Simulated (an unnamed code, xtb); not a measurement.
Isomers of C5H4FNSi in order of energy

9 gas-phase structures of C5H4FNSi, from a drawn sample of its isomers (lower ones may exist). Each was relaxed with GFN2-xTB:

A. `N#CC1=C[SiH2]C=C1F`, a singlet
B. `N#CC1=CC(F)=C[SiH2]1`, a singlet
C. `N#CC1=C(F)[SiH2]C=C1`, a singlet
D. `N#CC1=CC=C[Si@@H]1F`, a singlet
E. `N#CC1=CC=C(F)[SiH2]1`, a singlet
F. `N#CC1=C(F)C=C[SiH2]1`, a singlet
G. `N#CC1=C[Si@@H](F)C=C1`, a singlet
H. `N#CC1=C[SiH2]C(F)=C1`, a singlet
I. `N#C[Si]1(F)C=CC=C1`, a singlet

**Question.** Estimate their order in r2SCAN-D4/def2-SVP energy at these geometries, lowest first.

**Answer.** Calculated order at r2SCAN-D4/def2-SVP: I (0.0), D (4.3), G (7.5), F (41.5), B (42.0), A (46.0), E (47.6), C (51.5), H (52.2) kcal/mol. Less than 1 kcal/mol parts F and B; C and H, so the order within those pairs means little.

Energies above the lowest of each column, in kcal/mol; the last columns are at B3LYP-D3(BJ)/def2-SVP geometries and were run for some of them only (a dash: not run or not comparable):

```json
{"structure": "I", "GFN2-xTB": "19.9", "HF/STO-3G": "0.0", "r2SCAN-D4/def2-SVP": "0.0", "B3LYP-D3(BJ)/def2-SVP": "0.0", "CCSD(T)/def2-SVP + ΔMP2/def2-TZVPP": "0.0"}
{"structure": "D", "GFN2-xTB": "0.0", "HF/STO-3G": "11.2", "r2SCAN-D4/def2-SVP": "4.3", "B3LYP-D3(BJ)/def2-SVP": "4.7", "CCSD(T)/def2-SVP + ΔMP2/def2-TZVPP": "8.8"}
{"structure": "G", "GFN2-xTB": "3.3", "HF/STO-3G": "12.9", "r2SCAN-D4/def2-SVP": "7.5", "B3LYP-D3(BJ)/def2-SVP": "7.8", "CCSD(T)/def2-SVP + ΔMP2/def2-TZVPP": "10.6"}
{"structure": "F", "GFN2-xTB": "33.7", "HF/STO-3G": "20.6", "r2SCAN-D4/def2-SVP": "41.5", "B3LYP-D3(BJ)/def2-SVP": "–", "CCSD(T)/def2-SVP + ΔMP2/def2-TZVPP": "–"}
{"structure": "B", "GFN2-xTB": "32.8", "HF/STO-3G": "22.1", "r2SCAN-D4/def2-SVP": "42.0", "B3LYP-D3(BJ)/def2-SVP": "–", "CCSD(T)/def2-SVP + ΔMP2/def2-TZVPP": "–"}
{"structure": "A", "GFN2-xTB": "38.0", "HF/STO-3G": "23.6", "r2SCAN-D4/def2-SVP": "46.0", "B3LYP-D3(BJ)/def2-SVP": "–", "CCSD(T)/def2-SVP + ΔMP2/def2-TZVPP": "–"}
{"structure": "E", "GFN2-xTB": "34.8", "HF/STO-3G": "23.0", "r2SCAN-D4/def2-SVP": "47.6", "B3LYP-D3(BJ)/def2-SVP": "–", "CCSD(T)/def2-SVP + ΔMP2/def2-TZVPP": "–"}
{"structure": "C", "GFN2-xTB": "39.8", "HF/STO-3G": "24.3", "r2SCAN-D4/def2-SVP": "51.5", "B3LYP-D3(BJ)/def2-SVP": "–", "CCSD(T)/def2-SVP + ΔMP2/def2-TZVPP": "–"}
{"structure": "H", "GFN2-xTB": "39.0", "HF/STO-3G": "25.7", "r2SCAN-D4/def2-SVP": "52.2", "B3LYP-D3(BJ)/def2-SVP": "–", "CCSD(T)/def2-SVP + ΔMP2/def2-TZVPP": "–"}
```

CCSD(T)/def2-SVP + ΔMP2/def2-TZVPP puts I lowest of those it was run on; GFN2-xTB picks D. Frequencies (GFN2-xTB) were run for D, G, I alone. ΔMP2 is the change of the MP2 energy from the smaller to the larger basis.

Over these structures GFN2-xTB departs from r2SCAN-D4/def2-SVP by 6.3 kcal/mol on average once a common shift is removed. The r2SCAN-D4/def2-SVP energy: about 6.3 s on a shared host (unnamed code).

Hardware for the timed runs behind this: 2 threads of AMD EPYC (Zen 3). The machines were shared, and the unnamed code was a development build.
